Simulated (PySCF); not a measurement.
# Steps of a relaxation of Yb(CH3)3

Yb(CH3)3 (singlet in the valence; each metal's 4f electrons, 13 of them, lie in its core potential, out of spins and levels; a saddle point, relaxed within its symmetry). PySCF 2.14.0, RKS r2SCAN, Yb lcecp-1-SVP with ECP59, C def2-SVP, H def2-SVP; non-relativistic Hamiltonian with scalar-relativistic core potentials where named; density fitting; no spin-orbit coupling. Origin of the start: template. Columns: position (Å) and force (eV/Å). Energies are counted from the last step; some of the 8 steps are shown. Forces carry noise of the integration grid, about 0.01 to 0.03 eV/Å.

Run from Python with OMP_NUM_THREADS=2. Where DIIS fails, smearing, a level shift and second-order steps follow.
It took 62 s on 2 threads of Arm Neoverse V1, with other jobs on the host, from the converged density of the start.

```xyz
13
step 0  E = 0.163 eV
Yb    0.0000    0.0000    0.0000     0.00    0.00    0.00
C     2.3916    0.0000    0.0000    -1.55   -0.11    0.00
H     2.7549    0.5138   -0.8900     0.43    0.26   -0.34
H     2.7549    0.5138    0.8900     0.43    0.26    0.34
H     2.7549   -1.0277    0.0000     0.41   -0.42    0.00
C    -1.1958    2.0712    0.0000     0.87   -1.29    0.00
H    -1.8224    2.1289   -0.8900    -0.44    0.24   -0.34
H    -1.8224    2.1289    0.8900    -0.44    0.24    0.34
H    -0.4875    2.8997    0.0000     0.16    0.56    0.00
C    -1.1958   -2.0712    0.0000     0.69    1.40    0.00
H    -0.9325   -2.6427   -0.8900     0.01   -0.50   -0.34
H    -0.9325   -2.6427    0.8900     0.01   -0.50    0.34
H    -2.2675   -1.8720    0.0000    -0.57   -0.14    0.00
```

```xyz
13
step 2  E = 0.002 eV
Yb    0.0000    0.0000    0.0000     0.00    0.00    0.00
C     2.3424   -0.0060    0.0000     0.10    0.00    0.00
H     2.7828    0.5153   -0.8791    -0.02   -0.05    0.07
H     2.7828    0.5153    0.8791    -0.02   -0.05   -0.07
H     2.7841   -1.0260    0.0000     0.00    0.09    0.00
C    -1.1660    2.0316    0.0000    -0.05    0.08    0.00
H    -1.8377    2.1523   -0.8791     0.05    0.01    0.07
H    -1.8377    2.1523    0.8791     0.05    0.01   -0.07
H    -0.5035    2.9242    0.0000    -0.08   -0.05    0.00
C    -1.1764   -2.0256    0.0000    -0.05   -0.08    0.00
H    -0.9451   -2.6676   -0.8791    -0.03    0.04    0.07
H    -0.9451   -2.6676    0.8791    -0.03    0.04   -0.07
H    -2.2806   -1.8981    0.0000     0.08   -0.05    0.00
```

```xyz
13
step 5  E = 0.000 eV
Yb    0.0000    0.0000    0.0000     0.00    0.00    0.00
C     2.3470   -0.0077    0.0000     0.00   -0.01    0.00
H     2.7872    0.5122   -0.8763     0.00    0.01   -0.01
H     2.7872    0.5122    0.8763     0.00    0.01    0.01
H     2.7963   -1.0211    0.0000     0.01   -0.01    0.00
C    -1.1668    2.0364    0.0000     0.01    0.00    0.00
H    -1.8372    2.1577   -0.8763    -0.01    0.00   -0.01
H    -1.8372    2.1577    0.8763    -0.01    0.00    0.01
H    -0.5138    2.9322    0.0000     0.00    0.01    0.00
C    -1.1801   -2.0287    0.0000    -0.01    0.01    0.00
H    -0.9500   -2.6699   -0.8763     0.01   -0.01   -0.01
H    -0.9500   -2.6699    0.8763     0.01   -0.01    0.01
H    -2.2824   -1.9111    0.0000    -0.01    0.00    0.00
```

Problem. Where does the relaxation end?

Solution. It converges at step 7 in C3h:
```xyz
13
step 7  E = 0
Yb    0.0000    0.0000    0.0000
C     2.3491   -0.0107    0.0000
H     2.7870    0.5121   -0.8764
H     2.7870    0.5121    0.8764
H     2.8047   -1.0217    0.0000
C    -1.1653    2.0398    0.0000
H    -1.8370    2.1575   -0.8764
H    -1.8370    2.1575    0.8764
H    -0.5176    2.9398    0.0000
C    -1.1838   -2.0291    0.0000
H    -0.9500   -2.6697   -0.8764
H    -0.9500   -2.6697    0.8764
H    -2.2871   -1.9181    0.0000
```

Problem. How did the contacts change?

Solution. 
| contact | start (Å) | end (Å) |
| --- | --- | --- |
| Yb1–C2 (CH3) | 2.392 | 2.349 |
| Yb1–C6 (CH3) | 2.392 | 2.349 |
| Yb1–C10 (CH3) | 2.392 | 2.349 |


An lcecp potential fixes the number of 4f electrons, so in runs with it no electron can move into or out of that shell.
